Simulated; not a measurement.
CH7AlB2Si. The species carries charge 0 and has multiplicity 1. The bonds changed during the relaxation, so this is another structure than the one it started from.

Cartesian coordinates in Å:
```
Si 0.581 -1.423 -1.869
B -0.135 -0.410 -0.322
B 0.353 -0.100 1.139
C 0.207 0.863 2.228
Al -0.806 1.415 0.408
H 0.047 -2.815 -1.931
H 0.244 -0.782 -3.174
H 2.066 -1.526 -1.797
H -1.380 -0.189 -0.403
H 0.842 1.749 2.311
H -0.234 0.589 3.184
H -1.786 2.629 0.226
```

Question: List the harmonic frequencies (cm⁻¹, unscaled) at PBE0-D4/def2-TZVP. (Best estimate.)

Answer: Computed: 81, 113, 131, 293, 325, 376, 414, 427, 498, 541, 581, 673, 696, 798, 828, 873, 907, 943, 951, 976, 1093, 1359, 1462, 1980, 2149, 2192, 2195, 2202, 3085, 3162.

Question: Is this a minimum?

Answer: Yes, all 30 modes are real.

Question: Give the ideal-gas thermochemistry at 298.15 K and 1 bar (rigid rotor, harmonic oscillator; point group C1, symmetry number 1).

Answer: Zero-point energy 193.2 kJ/mol; H(298) − E = 216.7 kJ/mol; entropy 360.4 J/(mol·K), of which translation 165.7, rotation 114.9, vibration 79.8; G(298) − E = 109.2 kJ/mol. Modes under 100 cm⁻¹ are hindered rotations or soft bends, so the harmonic entropy is rough.

Question: And at 400, 500, 600, 800 and 1000 K?

Answer: 
```json
{"T (K)": "400", "H − E (kJ/mol)": "231.2", "S (J/mol/K)": "402.1", "G − E (kJ/mol)": "70.4"}
{"T (K)": "500", "H − E (kJ/mol)": "247.8", "S (J/mol/K)": "439.0", "G − E (kJ/mol)": "28.3"}
{"T (K)": "600", "H − E (kJ/mol)": "266.1", "S (J/mol/K)": "472.4", "G − E (kJ/mol)": "-17.3"}
{"T (K)": "800", "H − E (kJ/mol)": "306.8", "S (J/mol/K)": "530.8", "G − E (kJ/mol)": "-117.8"}
{"T (K)": "1000", "H − E (kJ/mol)": "351.5", "S (J/mol/K)": "580.5", "G − E (kJ/mol)": "-229.1"}
```

Wall-clock times of runs on this molecule (12 atoms): PBE0-D4/def2-TZVP relaxation, 34 s; PBE0-D4/def2-TZVP vibrational analysis, 2.3 min. They ran on 4 threads of Intel Xeon Platinum 8488C. The hosts were shared, and the program was a development build.
